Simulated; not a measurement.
Consider the ligand exchange at a Ga–N bond: `C[O][Ga]([NH2])[F]` + HCl → `C[O][Ga]([F])[Cl]` + NH₃.

Program: an electronic-structure code. Geometries: PBE0-D4/def2-TZVP. ΔE: electronic, gas phase. CCSD(T)/CBS is the MP2 limit (def2-TZVPP, def2-QZVPP) plus CCSD(T) − MP2 in def2-TZVPP, frozen cores. This one scheme is used for every species. For Ga outer-core shells are correlated without core-valence functions, which leaves a few kJ/mol of doubt a bond. Scalar relativity is left out up to krypton. Each species was taken in one conformer, which may not be the lowest.

| species | CCSD/CBS(def2) energy (Eh) |
| --- | --- |
| `C[O][Ga]([NH2])[F]` | -2194.71324 |
| HCl | -460.37334 |
| `C[O][Ga]([F])[Cl]` | -2598.61089 |
| NH₃ | -56.50119 |

Q: Work out ΔE.

A: ΔE = (-2598.61089) + (-56.50119) − (-2194.71324) − (-460.37334) = -0.02550 Eh = -67.0 kJ/mol. CCSD(T)/CBS gives -66.9 kJ/mol.

Largest T1 diagnostic among the species: 0.014.

In def2-TZVPP, CCSD(T) changes the Hartree–Fock value by +13.3 kJ/mol (the triples alone add −0.0 kJ/mol) and MP2 changes it by +12.9 kJ/mol.

Wall times of runs on species here: MP2/def2-QZVPP single point (2 runs), 7.5 to 24 s each. They ran on 2 to 4 threads of AMD EPYC 7R13 or Arm Neoverse V1, plus one NVIDIA H100 GPU for one of the runs. Shared hosts and GPUs; development build.
